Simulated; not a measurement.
Consider the formal exchange of groups at a B–Br bond: `BrB1CN1` + `[InH3]` → `[InH2][B]1CN1` + HBr.

Gas-phase electronic energies from the program, PBE0-D4/def2-TZVP geometries. CCSD(T)/CBS adds triple-zeta CCSD(T) − MP2 to the extrapolated MP2 energy (def2 sets, frozen cores). DFT in def2-TZVPP. Elements past krypton have def2 core potentials. For Br, In outer-core shells are correlated without core-valence functions, which leaves a few kJ/mol of doubt a bond. Scalar relativity is left out up to krypton.

`BrB1CN1`:

Cartesian coordinates in Å:
```
Br 2.240 1.214 0.974
B 0.681 0.415 0.285
C -0.277 -0.774 0.022
N -0.450 0.635 -0.398
H -0.959 -1.136 0.791
H -0.085 -1.495 -0.771
H -1.150 1.142 -0.904
```

`[InH3]`:

```xyz
4

In    0.000    0.000    0.000
H     0.057   -0.421    1.671
H    -1.469   -0.179   -0.884
H     1.412    0.600   -0.787
```

`[InH2][B]1CN1`:

Z-matrix (Å, degrees):
```
C
B 1 1.586
N 1 1.450 2 52.4
H 1 1.089 2 120.9 3 102.1
H 1 1.089 2 120.9 3 -102.1
In 2 2.215 1 152.4 3 -179.9
H 3 1.003 1 135.7 2 179.9
H 6 1.729 2 122.0 1 88.5
H 6 1.729 2 122.0 1 -88.9
```

HBr:

Z-matrix (Å, degrees):
```
Br
H 1 1.420
```

CCSD(T)/CBS gives +12.6 kcal/mol.

Question: Another level gave +13.2 kcal/mol. Which?
A. HF/def2-TZVPP
B. r2SCANh/def2-TZVPP
C. LDA (SPW92)/def2-TZVPP
D. RPA@PBE/def2-TZVPP

Answer: C. LDA (SPW92) 13.2, r2SCANh 14.4, HF/def2-TZVPP 16.4, RPA@PBE/def2-TZVPP 12.3 kcal/mol.

Largest T1 diagnostic among the species: 0.015.

In def2-TZVPP, CCSD(T) changes the Hartree–Fock value by −3.6 kcal/mol (the triples alone add −0.2 kcal/mol) and MP2 changes it by −2.9 kcal/mol. At CCSD(T), def2-SVP lies +1.7 kcal/mol from the extrapolated value and def2-TZVPP +0.2 kcal/mol.

CCSD(T)/CBS has its own doubt, a few kJ/mol and more with outer-core shells, so smaller differences from it don't rank the levels.

Wall-clock times of runs on species here (2 to 9 atoms): PBE0-D4/def2-TZVPP single point (4 runs), 0.5 to 3.1 s each; CCSD(T)/def2-SVP single point (4 runs), 0.45 to 6 s each; PBE0-D4/def2-TZVP relaxation (4 runs), 2.5 to 55 s each; CCSD(T)/def2-TZVPP single point (4 runs), 0.89 s to 2.1 min each; PBE0-D4/def2-TZVP vibrational analysis (4 runs), 3.5 s to 2.4 min each. They ran on 2 threads of AMD EPYC 7R13 or Arm Neoverse V2 (where recorded). Some hosts were shared, and the program was a development build.
